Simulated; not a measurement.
The numbers below are computed, except where a source is named.
Gd II, configuration [Xe] 4f7 5d1 6s1.

Code: a radial shooting solver on a logarithmic mesh with Libxc functionals. Model: scalar-relativistic Kohn-Sham, PBE, spin-polarised, spherical densities, finite nucleus; open shells are filled with parallel spins first (spin-orbit coupling, left out, can overturn this in heavy ions); Fermi nuclear charge, rms radius 5.1569 fm.

Energy parts (eV):
part                      energy
total                 -306683.16
kinetic                329264.82
electron-nucleus      -747711.50
Hartree                118533.73
exchange-correlation    -6770.21

Orbitals (lengths in bohr, moments of r in powers of bohr; <r^-3> diverges for s and p1/2; r(max) is where P^2 peaks):
orbital,occ.,eigenvalue (eV),<r>,r(max),<r^-3>,<1/r>
1s up,1,-50100.44,0.02191,0.01392,-,71.64
1s down,1,-50100.43,0.02191,0.01392,-,71.64
2s up,1,-8276.884,0.09329,0.07901,-,16.62
2s down,1,-8276.800,0.09328,0.07901,-,16.62
2p up,3,-7366.768,0.08237,0.06395,11420,15.52
2p down,3,-7366.707,0.08237,0.06395,11420,15.52
3s up,1,-1840.120,0.2445,0.2243,-,6.096
3s down,1,-1837.490,0.2443,0.2242,-,6.103
3p up,3,-1558.094,0.2431,0.2201,2394,5.731
3p down,3,-1555.474,0.2428,0.2200,2400,5.738
3d up,5,-1185.349,0.2213,0.1801,322.9,5.438
3d down,5,-1183.329,0.2210,0.1800,323.7,5.444
4s up,1,-377.5267,0.5530,0.5157,-,2.570
4s down,1,-371.3646,0.5530,0.5155,-,2.569
4p up,3,-284.5563,0.5853,0.5382,534.8,2.363
4p down,3,-278.4365,0.5854,0.5380,533.9,2.361
4d up,5,-155.8983,0.6359,0.5591,60.37,2.082
4d down,5,-149.8294,0.6368,0.5588,60.14,2.079
4f up,7,-16.7728,0.8534,0.5666,8.177,1.533
4f down,0,-11.2790,0.8973,0.5693,7.814,1.491
5s up,1,-57.2153,1.326,1.192,-,1.001
5s down,1,-53.6993,1.345,1.205,-,0.9830
5p up,3,-34.5189,1.550,1.349,74.36,0.8442
5p down,3,-31.6764,1.577,1.368,70.00,0.8261
5d up,1,-9.0306,2.517,1.911,3.465,0.5171
5d down,0,-7.1266,2.578,1.955,3.167,0.5024
6s up,1,-9.7961,3.594,3.173,-,0.3501

The highest occupied level is 5d up at -9.031 eV. The configuration is held as typed, so some empty levels lie below it. The electron density at the nucleus is 6.582e+05 e/bohr^3 (large components only). Summed over all electrons, <r^2> = 58.28 bohr^2, which gives a Langevin (diamagnetic) susceptibility term of -46.2 x 10^-6 cm^3/mol. The spin density at the nucleus is 35.45 e/bohr^3 (1s 0.14, 2s -1.03, 3s -16.60, 4s 2.48, 5s 14.29, 6s 36.16). Spin moment in Bohr magnetons: 9. The density falls to 0.001 e/bohr^3 at r = 4.55 bohr. For comparison, the ionisation energy in NIST's Atomic Spectra Database is 12.08 eV (semi-empirical). In exact Kohn-Sham theory the highest level is minus the ionisation energy, but local and semilocal functionals leave it too shallow, through self-interaction and a potential that decays too fast; potentials with the right tail come closer.

Cost: the calculation behind this took 0.26 s (wall time) on one thread (processor not recorded).
